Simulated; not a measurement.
The thulium ion Tm2+, 67 electrons, occupied as [Kr] 4d10 4f13 5s1 5p6 6s1 (not the ground configuration). All-electron calculation, Dirac Kohn-Sham, PBE, spin-unpolarised, spherical densities, point nucleus; open shells fill j = l - 1/2 first. Program: a radial shooting solver on a logarithmic mesh with Libxc functionals.

Radial electron density D(r) = 4 pi r^2 rho(r):

r (bohr)  D(r) (e/bohr)
0.002823          26.95
0.003827          39.67
0.005186          55.61
0.007029          73.05
0.00945           87.83
0.01281           95.70
0.01736           93.34
0.02352           86.03
0.03188           87.74
0.04286           105.7
0.05809           123.4
0.07873           113.9
0.1067            95.12
0.1446            105.3
0.1944            106.9
0.2635            67.32
0.3571            53.67
0.4839            62.51
0.6559            42.20
0.8889            20.50
1.195             12.17
1.62              6.114
2.195             2.002
2.975            0.6626
4.032            0.2314
5.421           0.04086
7.346          0.001982

D(r) has 4 maxima, at r = 0.0139, 0.0614, 0.171, 0.469 bohr, and minima at 0.0267, 0.112, 0.330 bohr, inside which lie 2.02, 11.15, 29.65 electrons.

Cost: the run behind this took 0.29 s (wall time) on one thread of Arm Neoverse N1. The host was shared with other jobs.
